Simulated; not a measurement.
All-electron atom: Rh in [Kr] 4d8 5s1 (the NIST ground configuration). Calculated with a radial shooting solver on a logarithmic mesh with Libxc functionals: scalar-relativistic Kohn-Sham, TASK exchange with Perdew-Wang LDA correlation, spin-polarised, spherical densities, finite nucleus; open shells are filled with parallel spins first (spin-orbit coupling, left out, can overturn this in heavy ions); meta-GGA in the generalised Kohn-Sham scheme; Fermi nuclear charge, rms radius 4.4945 fm.

Normalised radial functions P(r) = r R(r), r in bohr:

| r | 4s up | 4p up |
|---|---|---|
| 0.003711 | 0.1252 | 0.0066 |
| 0.00499 | 0.1555 | 0.0112 |
| 0.006762 | 0.1893 | 0.0191 |
| 0.009092 | 0.2215 | 0.0318 |
| 0.01232 | 0.2468 | 0.0530 |
| 0.01657 | 0.2529 | 0.0852 |
| 0.02245 | 0.2243 | 0.1340 |
| 0.03019 | 0.1458 | 0.1988 |
| 0.04091 | 0.0035 | 0.2783 |
| 0.055 | -0.1814 | 0.3503 |
| 0.07454 | -0.3593 | 0.3784 |
| 0.1002 | -0.4159 | 0.3051 |
| 0.1358 | -0.2430 | 0.0816 |
| 0.1826 | 0.1487 | -0.2482 |
| 0.2475 | 0.5570 | -0.5375 |
| 0.3327 | 0.5974 | -0.5298 |
| 0.451 | 0.0813 | -0.0973 |
| 0.6063 | -0.6783 | 0.5498 |
| 0.8217 | -1.1528 | 1.0311 |
| 1.105 | -1.0229 | 1.0300 |
| 1.497 | -0.5629 | 0.6729 |
| 2.013 | -0.2030 | 0.3065 |
| 2.728 | -0.0438 | 0.0920 |
| 3.668 | -0.0059 | 0.0188 |
| 4.971 | -0.0004 | 0.0023 |
| 6.683 | 0.0000 | 0.0001 |
| 9.058 | 0.0000 | 0.0000 |
| 12.18 | 0.0000 | 0.0000 |

4s up: eigenvalue -86.090 eV, 3 radial nodes at r = 0.0412, 0.165, 0.466 bohr, <r> = 0.990 bohr, 90 % of the charge inside 1.44 bohr. 4p up: eigenvalue -53.131 eV, 2 radial nodes at r = 0.147, 0.473 bohr, <r> = 1.09 bohr, 90 % of the charge inside 1.62 bohr.

Empty levels of this run are not shown, since the potential may be unsettled where no density lies.

Run time: the calculation behind this took 0.3 s on one thread (processor not recorded).
